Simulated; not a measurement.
Ts I, 117 electrons, occupied as [Rn] 5f14 6d10 7s1 7p5 6f1 (a chosen configuration; the ground configuration is not known).

Calculated with a radial shooting solver on a logarithmic mesh with Libxc functionals: scalar-relativistic Kohn-Sham, PBEsol, spin-unpolarised, spherical densities, finite nucleus; Fermi nuclear charge, rms radius 6.13 fm (estimated from 0.836 A^(1/3) + 0.57 fm).

Energy parts (eV):
part                       energy
total                 -1438827.20
kinetic                1988137.91
electron-nucleus      -3908482.56
Hartree                 501426.41
exchange-correlation    -19908.95

Orbitals (lengths in bohr, moments of r in powers of bohr):
| orbital | occ. | eigenvalue (eV) | <r^4> |
|---|---|---|---|
| 1s | 2 | -217217.0 | 4.636e-08 |
| 2s | 2 | -45268.42 | 5.451e-06 |
| 2p | 6 | -32827.13 | 7.368e-06 |
| 3s | 2 | -12282.87 | 0.0001968 |
| 3p | 6 | -8985.550 | 0.0003176 |
| 3d | 10 | -7170.688 | 0.0002612 |
| 4s | 2 | -3605.882 | 0.003649 |
| 4p | 6 | -2541.353 | 0.006339 |
| 4d | 10 | -1852.663 | 0.007748 |
| 4f | 14 | -1237.766 | 0.006837 |
| 5s | 2 | -993.9522 | 0.05083 |
| 5p | 6 | -634.9776 | 0.09757 |
| 5d | 10 | -379.4494 | 0.1621 |
| 5f | 14 | -149.0979 | 0.3243 |
| 6s | 2 | -215.1332 | 0.7774 |
| 6p | 6 | -111.9882 | 1.926 |
| 6d | 10 | -39.7333 | 6.300 |
| 6f | 1 | -0.4220 | 139100 |
| 7s | 1 | -32.4105 | 20.39 |
| 7p | 5 | -12.5444 | 90.43 |

The highest occupied level is 6f at -0.422 eV. The density falls to 0.001 e/bohr^3 at r = 4.54 bohr. Summed over all electrons, <r^2> = 403.0 bohr^2, which gives a Langevin (diamagnetic) susceptibility term of -319 x 10^-6 cm^3/mol.

Run time: the calculation behind this needed 0.18 s of wall time on one thread (processor not recorded).
